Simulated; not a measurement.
Question: The mean radii <r> (bohr) of the occupied orbitals of an atom or ion are listed with their occupations. Calculated with a radial shooting solver on a logarithmic mesh with Libxc functionals: scalar-relativistic Kohn-Sham, LDA (Slater exchange, Perdew-Wang correlation), spin-polarised, spherical densities, finite nucleus; Fermi nuclear charge, rms radius of each element as measured or else 0.836 A^(1/3) + 0.57 fm.

orbital  occ.      <r>
1s          2  0.01457
2s          2  0.06124
2p          6  0.05641
3s          2   0.1580
3p          6   0.1612
3d         10   0.1463
4s          2   0.3442
4p          6   0.3690
4d         10   0.3844
4f         14   0.3877
5s          2   0.7313
5p          6   0.8254
5d         10   0.9962
6s          2    1.672
6p          6    2.096
7s          2    4.681

Name the element and its charge. Open shells, if any, are filled with parallel spins first.

Answer: Z = 88, radium, charge 0: Ra in [Rn] 7s2. The 1s radius gives Z: for a bare nucleus <r> = (2 gamma + 1)/(2Z) with gamma = sqrt(1 - (Z/c)^2), 0.01439 bohr for Z = 88, and screening makes it slightly larger (0.01457 here). The occupations add up to 88, and the charge is Z minus that.

Timing: the run behind this took 6.9 s (wall time) on one thread (processor not recorded).
